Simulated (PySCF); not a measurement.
A side-by-side comparison of computed properties.

First species: C4H3ClP2.
SMILES: `Clc1cpcpc1`

Second species: H3Si(SH), H4SSi.
SMILES: `[SiH3]S`

Levels: PBE0/def2-SVPD for dipole moment, HOMO energy, LUMO energy, HOMO–LUMO gap, static isotropic polarisability and electronic spatial extent ⟨r²⟩ about the centre of nuclear charge; TDDFT PBE0/def2-SVPD for lowest singlet excitation; TDA PBE0/def2-SVPD for lowest triplet excitation (Tamm–Dancoff); GFN2-xTB for rotational constant A and rotational constant C. Geometries: GFN2-xTB. Each structure is a single optimised conformer of the isolated species, non-relativistic unless stated; the electronic structure was computed with PySCF and density fitting.

```tsv
property	column X	column Y
dipole moment	1.36 D	0.49 D
HOMO energy	-7.39 eV	-7.66 eV
LUMO energy	-0.18 eV	-2.42 eV
HOMO–LUMO gap	7.21 eV	5.24 eV
lowest singlet excitation	5.85 eV	3.97 eV
lowest triplet excitation (Tamm–Dancoff)	5.49 eV	2.93 eV
static isotropic polarisability	49.9 au	109.4 au
electronic spatial extent ⟨r²⟩ about the centre of nuclear charge	243 bohr²	1301 bohr²
rotational constant A	66.655 GHz	2.533 GHz
rotational constant C	6.170 GHz	0.783 GHz
```

(1) Which column belongs to which species?

(2) How does each property change from the first species to the second?

Results:

(1) Column X is the second species and column Y the first. The first has 10 atoms and 74 electrons, the second 6 and 34.

(2) dipole moment +0.87 D; HOMO energy +0.27 eV; LUMO energy +2.24 eV; HOMO–LUMO gap +1.97 eV; lowest singlet excitation +1.88 eV; lowest triplet excitation (Tamm–Dancoff) +2.56 eV; static isotropic polarisability -59.5 au; electronic spatial extent ⟨r²⟩ about the centre of nuclear charge -1058 bohr²; rotational constant A +64.122 GHz; rotational constant C +5.387 GHz.

On the first: The vertical singlet–triplet gap S1 − T1 is 1.04 eV (TDDFT singlet less Tamm–Dancoff triplet; S1: HOMO→LUMO, weight 1.00; T1: HOMO−1→LUMO, weight 0.82). S1 lies 1.27 eV below the HOMO–LUMO gap; its leading configuration is HOMO→LUMO, weight 1.00.

On the second: The 8 singlets span 5.85 to 8.02 eV, and their oscillator strengths add up to 0.19. No computed singlet falls in the visible range (750 to 380 nm, 1.65 to 3.26 eV); S1 lies 2.59 eV above its blue end.

Timing: of two timed runs behind this (TDDFT PBE0/def2-SVPD; inputs of 6 to 10 atoms), the shorter took 4.7 s of wall time and the longer 18 s, on one thread of Intel Xeon 6975P-C (where recorded). Some hosts were shared with other jobs, which can slow a run.
